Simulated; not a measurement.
The rutherfordium ion Rf3+, configuration [Rn] 5f14 7s1 (the NIST ground configuration). Calculated with a radial shooting solver on a logarithmic mesh with Libxc functionals: Dirac Kohn-Sham, BLYP, spin-unpolarised, spherical densities, finite nucleus; Fermi nuclear charge, rms radius 5.95 fm (estimated from 0.836 A^(1/3) + 0.57 fm).

Normalised radial functions P(r) = r R(r) (large component), r in bohr:

```
   r/bohr * 6p3/2 (the largest magnitude, 0.967, reaches the edge; | marks zero)
0.0005625                             *
0.0007684                             *
  0.00105                             *
 0.001434                             *
 0.001959                             *
 0.002655                             *
 0.003628                             |*
 0.004956                             |*
  0.00677                             |*
 0.009249                             | *
  0.01254                             |  *
  0.01713                             |   *
   0.0234                             |    *
  0.03196                             |    *
  0.04367                             |  *
  0.05918                           * |
  0.08085                       *     |
   0.1104                       *     |
   0.1509                             *
   0.2045                             |        *
   0.2794                             |      *
   0.3817                       *     |
   0.5214               *             |
   0.7123                           * |
   0.9654                             |                 *
    1.319                             |                          *
    1.802                             |                    *
    2.462                             |         *
    3.363                             |  *
    4.558                             *
    6.226                             *
    8.506                             *
```

6p3/2: eigenvalue -56.562 eV, 4 radial nodes at r = 0.0534, 0.149, 0.335, 0.736 bohr, <r> = 1.51 bohr, 90 % of the charge inside 2.17 bohr.

The run behind this needed 0.26 s on one thread (processor not recorded).
